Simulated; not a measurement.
Species: the rutherfordium ion Rf2+. Configuration: [Rn] 5f14 6d1 7s(up 1, down 0) (not the ground configuration). Calculated with a radial shooting solver on a logarithmic mesh with Libxc functionals: scalar-relativistic Kohn-Sham, PBEsol, spin-polarised, spherical densities, point nucleus; open shells are filled with parallel spins first (spin-orbit coupling, left out, can overturn this in heavy ions).

Local quantities along the radius. ELF = 1/(1 + alpha^2) is the electron localisation function; alpha = (tau - tau_W)/tau_unif compares the Pauli kinetic energy density with that of the uniform gas (summed over spins); 4 pi r^2 rho is in e/bohr; r v_xc is r times the local exchange-correlation potential of spin up (hartree bohr). tau is taken from the large components.

r (bohr)	ELF	alpha	4 pi r^2 rho	r v_xc
0.00143	0.999	0.02448	64.77	-0.2154
0.001954	0.999	0.03308	86.71	-0.2562
0.00267	0.998	0.04792	111.4	-0.3032
0.003647	0.994	0.07599	135.3	-0.3543
0.004983	0.982	0.1349	152.8	-0.4054
0.006807	0.931	0.2720	157.7	-0.4502
0.0093	0.735	0.6001	148.5	-0.4831
0.0127	0.416	1.185	136.0	-0.5081
0.01736	0.350	1.363	141.8	-0.5634
0.02371	0.579	0.8530	176.8	-0.6930
0.03239	0.749	0.5789	210.7	-0.8258
0.04426	0.626	0.7735	197.8	-0.8866
0.06046	0.353	1.355	168.4	-0.9043
0.0826	0.547	0.9101	193.4	-1.084
0.1128	0.687	0.6755	202.1	-1.235
0.1542	0.362	1.329	145.1	-1.185
0.2106	0.541	0.9214	151.3	-1.375
0.2877	0.690	0.6703	138.9	-1.503
0.3931	0.314	1.480	69.79	-1.276
0.537	0.558	0.8897	59.64	-1.405
0.7336	0.588	0.8371	47.76	-1.461
1.002	0.466	1.070	26.80	-1.346
1.369	0.508	0.9835	13.63	-1.230
1.871	0.367	1.313	5.061	-1.031
2.555	0.267	1.657	1.552	-0.8574
3.491	0.376	1.289	0.4597	-0.6457
4.769	0.166	2.240	0.07324	-0.4272
6.516	0.006	12.84	0.003693	-0.2622

On this mesh the ELF has minima near r = 0.015, 0.060, 0.18, 0.39, 2.6 bohr, which separate the shells, and maxima near 0.032 (0.75), 0.11 (0.69), 0.25 (0.69), 0.63 (0.64), 1.4 (0.51), 3.5 (0.38).

Timing: the run behind this needed 0.55 s (wall time) on one thread of Arm Neoverse N1. The host was shared with other jobs, which can slow a run.
